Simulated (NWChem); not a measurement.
System: BH4OCl; SMILES of its parts BCl.O

```xyz
7

B      0.8406    -0.4118     0.0000
H      1.4242    -0.6213    -1.0391
H      1.4242    -0.6213     1.0391
Cl    -0.1193     1.1624     0.0000
O     -0.3404    -1.5657     0.0000
H     -0.9036    -1.3916    -0.7711
H     -0.9036    -1.3916     0.7711
```
Atoms are numbered in this order, from 1.

Computed with NWChem. Pople sets run with spherical d functions. Coordinates come from a PBE0/def2-SVP optimisation. Atomic charges in e: unrestrained fits to the electrostatic potential beside Mulliken populations; buried atoms are poorly determined by the fit.

**Question.** What does the run give for Hartree-Fock/6-31G*? Quantities: ESP B1; Mulliken B1; ESP Cl4; Mulliken Cl4; ESP O5; Mulliken O5; relative RMS misfit of the potential (%).

**Answer.** 
```yaml
ESP B1: 0.51
Mulliken B1: 0.26
ESP Cl4: -0.43
Mulliken Cl4: -0.36
ESP O5: -0.62
Mulliken O5: -0.82
relative RMS misfit of the potential (%): 16
```
